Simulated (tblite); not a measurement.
Compound: C5H14AlGeN.
SMILES with atom numbers: `[CH3:1][C:2]#[N+:3][AlH2-:4][C@@H:5]([CH3:6])[CH2:7][GeH3:8]` (hydrogens: H9, H10, H11 on C1; H12, H13 on Al4; H14 on C5; H15, H16, H17 on C6; H18, H19 on C7; H20, H21, H22 on Ge8)
Bond orders are those of one Lewis drawing.

Computed with GFN2-xTB (tblite), gas phase: L-BFGS steps from a force-field or distance-geometry start until the largest atomic force falls under 0.01 eV/Å.

Step 71: E = -645.3166 eV
```
atom  x, y, z in Å  |  force x, y, z in eV/Å
C1      3.9711   -0.4121   -0.3454   -0.012  -0.002   0.035
C2      2.7814   -0.3214    0.4325    0.036  -0.023   0.005
N3      1.8359   -0.2603    1.0806   -0.033   0.005   0.010
Al4    -0.0841   -0.7662    1.2620   -0.054   0.064  -0.031
C5     -0.9963    0.7933    0.3253    0.001  -0.086   0.042
C6     -0.2180    2.0595   -0.0583   -0.032  -0.032  -0.004
C7     -1.7782    0.2784   -0.8943    0.009   0.011  -0.001
Ge8    -2.9345   -1.2569   -0.4510   -0.018   0.074   0.032
H9      3.8136    0.0708   -1.3112    0.028  -0.032   0.041
H10     4.7971    0.0714    0.1787   -0.033   0.008  -0.032
H11     4.2102   -1.4667   -0.4952   -0.010   0.048  -0.037
H12    -0.3287   -0.8835    2.7912    0.017  -0.032   0.012
H13     0.1128   -2.1049    0.4588   -0.015  -0.037  -0.012
H14    -1.7569    1.1122    1.0704    0.007   0.005   0.000
H15    -0.8929    2.8578   -0.3708   -0.018   0.054  -0.048
H16     0.4624    1.8508   -0.8832    0.043   0.013  -0.035
H17     0.3713    2.4239    0.7825    0.001  -0.015   0.045
H18    -1.0759   -0.0224   -1.6764   -0.019  -0.008  -0.017
H19    -2.3992    1.0766   -1.3203    0.004   0.015  -0.024
H20    -2.5367   -2.5426   -1.0990    0.024  -0.040  -0.022
H21    -3.0042   -1.5132    1.0225    0.048   0.014   0.029
H22    -4.3610   -1.0249   -0.8856    0.027  -0.006   0.010
```

Step 72: E = -645.3185 eV
```
atom  x, y, z in Å  |  force x, y, z in eV/Å
C1      3.9555   -0.4107   -0.3369   -0.016   0.009   0.029
C2      2.7746   -0.3143    0.4533    0.049  -0.030   0.001
N3      1.8342   -0.2467    1.1083   -0.052  -0.006   0.021
Al4    -0.0842   -0.7732    1.2521   -0.061   0.064  -0.005
C5     -0.9830    0.7981    0.3232   -0.024  -0.084   0.010
C6     -0.2098    2.0644   -0.0704   -0.023  -0.037  -0.004
C7     -1.7711    0.2773   -0.8906   -0.006   0.016  -0.024
Ge8    -2.9234   -1.2605   -0.4402   -0.011   0.077   0.023
H9      3.7856    0.0739   -1.2997    0.039  -0.031   0.029
H10     4.7898    0.0704    0.1762   -0.037  -0.003  -0.032
H11     4.1872   -1.4663   -0.4918   -0.008   0.056  -0.028
H12    -0.3567   -0.9235    2.7760    0.025  -0.027  -0.012
H13     0.1163   -2.0980    0.4259   -0.006  -0.033  -0.009
H14    -1.7434    1.1208    1.0668    0.017  -0.005   0.011
H15    -0.8876    2.8610   -0.3822   -0.016   0.043  -0.030
H16     0.4647    1.8558   -0.9004    0.046   0.003  -0.023
H17     0.3843    2.4303    0.7666   -0.001  -0.002   0.030
H18    -1.0781   -0.0205   -1.6827   -0.001  -0.012   0.014
H19    -2.3965    1.0749   -1.3107   -0.016   0.012  -0.029
H20    -2.5411   -2.5459   -1.1007    0.031  -0.025  -0.017
H21    -2.9748   -1.5250    1.0330    0.043   0.018   0.020
H22    -4.3535   -1.0225   -0.8615    0.028  -0.004   0.023
```

Step 73: E = -645.3202 eV
```
atom  x, y, z in Å  |  force x, y, z in eV/Å
C1      3.9482   -0.4096   -0.3313   -0.008   0.005   0.004
C2      2.7689   -0.3139    0.4591    0.047  -0.033  -0.002
N3      1.8272   -0.2455    1.1115   -0.086  -0.010   0.052
Al4    -0.0878   -0.7787    1.2444   -0.051   0.060  -0.030
C5     -0.9755    0.7981    0.3201   -0.045  -0.044  -0.030
C6     -0.2066    2.0674   -0.0731   -0.023  -0.027  -0.010
C7     -1.7650    0.2765   -0.8923   -0.031   0.019  -0.045
Ge8    -2.9139   -1.2625   -0.4340    0.006   0.061   0.000
H9      3.7756    0.0762   -1.2918    0.035  -0.014  -0.011
H10     4.7830    0.0721    0.1783   -0.010  -0.001  -0.009
H11     4.1780   -1.4644   -0.4902    0.005   0.038  -0.022
H12    -0.3522   -0.9364    2.7636    0.011  -0.029   0.044
H13     0.0933   -2.1012    0.4122    0.015  -0.037  -0.017
H14    -1.7378    1.1217    1.0614    0.019  -0.015   0.022
H15    -0.8844    2.8633   -0.3904   -0.013   0.013  -0.006
H16     0.4726    1.8626   -0.9001    0.054  -0.009  -0.020
H17     0.3809    2.4338    0.7678    0.009   0.015   0.026
H18    -1.0794   -0.0155   -1.6932    0.015  -0.019   0.043
H19    -2.3947    1.0742   -1.3056   -0.031   0.009  -0.032
H20    -2.5430   -2.5542   -1.0920    0.036  -0.002  -0.010
H21    -2.9541   -1.5209    1.0407    0.035   0.019   0.023
H22    -4.3443   -1.0237   -0.8513    0.011   0.001   0.031
```

**Question.** Estimate the geometry and energy of step 74. (The exact step hangs on the optimiser's Hessian estimate; all steps are aligned on step 73, rigid shifts and turns removed.)

**Answer.** E = -645.3212 eV, largest force 0.068 eV/Å
```
atom  x, y, z in Å  |  force x, y, z in eV/Å
C1      3.9416   -0.4077   -0.3267   -0.012   0.010   0.001
C2      2.7666   -0.3095    0.4702    0.012  -0.030   0.016
N3      1.8263   -0.2399    1.1257   -0.052  -0.021   0.017
Al4    -0.0911   -0.7813    1.2391   -0.029   0.003   0.005
C5     -0.9710    0.7992    0.3188   -0.041   0.007  -0.054
C6     -0.2036    2.0688   -0.0789    0.003  -0.011  -0.011
C7     -1.7621    0.2769   -0.8922   -0.042   0.019  -0.040
Ge8    -2.9074   -1.2632   -0.4295    0.013   0.019  -0.007
H9      3.7664    0.0768   -1.2869    0.018   0.003  -0.020
H10     4.7822    0.0722    0.1752   -0.016  -0.008   0.004
H11     4.1662   -1.4627   -0.4894    0.013   0.023  -0.008
H12    -0.3650   -0.9565    2.7593    0.019  -0.018  -0.004
H13     0.0864   -2.1011    0.3941    0.023  -0.002   0.004
H14    -1.7314    1.1240    1.0617    0.015  -0.015   0.016
H15    -0.8817    2.8656   -0.3970    0.001  -0.020   0.010
H16     0.4744    1.8629   -0.9083    0.030  -0.005   0.015
H17     0.3863    2.4372    0.7610   -0.009   0.004  -0.006
H18    -1.0782   -0.0120   -1.6953    0.020  -0.027   0.044
H19    -2.3947    1.0735   -1.3032   -0.034   0.012  -0.031
H20    -2.5430   -2.5576   -1.0921    0.029   0.035   0.007
H21    -2.9378   -1.5229    1.0462    0.035   0.021   0.009
H22    -4.3403   -1.0234   -0.8375    0.006   0.002   0.032
```

The energy changes by -0.0010 eV. The first-order estimate −F·Δx gives -0.0017 eV and the mean of the old and new forces, exact on a quadratic surface, -0.0010 eV. The step makes an angle of 82° with the force vector and moves no atom by more than 0.024 Å.

The cost below is that of the whole relaxation. On an Arm Neoverse N1 with one thread, no GPU, shared host with 64 logical CPUs at a one-minute load of 60, this took 3.7 s of wall time.
